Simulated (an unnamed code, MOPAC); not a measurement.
Species: GeBr, net charge 0, doublet state. SMILES: [Ge][Br]
Geometry from a B3LYP-D3(BJ)/def2-TZVP (unnamed code) optimisation:
```xyz
2

Ge     0.0000     0.0000    -1.2291
Br     0.0000     0.0000     1.1237
```
Charge 0, spin multiplicity 2.

Wanted: vertical ionisation energy to the singlet, in eV. Terms: UHF or UKS for open shells; valence correlation only (noble-gas shells and the d and f shells of earlier blocks); each state is the SCF solution reached for its charge and spin; spin-orbit terms left out; non-relativistic; six Cartesian d functions in 6-31G* and its kin unless marked 5d. Ab initio and DFT rows: single points at B3LYP-D3(BJ) geometries (unnamed code). Semi-empirical rows: differences of heats of formation at the shared geometry for vertical values.

| species | coefficient | E at MP2/6-31G* (unnamed code), Eh | E at PBE0/def2-TZVPD (unnamed code), Eh | heat of formation at PM3 (MOPAC), kcal/mol |
|---|---|---|---|---|
| charge 1, singlet | +1 | -4647.11390 | -4650.32929 | 185.16 |
| charge 0, doublet | -1 | -4647.37754 | -4650.60406 | 41.28 |

 1 Eh = 27.2114 eV and 1 eV = 23.0605 kcal/mol.

Task: Compute it at each level from the table.

Result: 
- MP2/6-31G*: the sum of coefficient times E is 0.26364 Eh, or 7.174 eV. Result: 7.17 eV.
- PBE0/def2-TZVPD: the sum of coefficient times E is 0.27477 Eh, or 7.477 eV. Result: 7.48 eV.
- PM3: the sum of coefficient times heat of formation is 143.88 kcal/mol, or 6.24 eV.
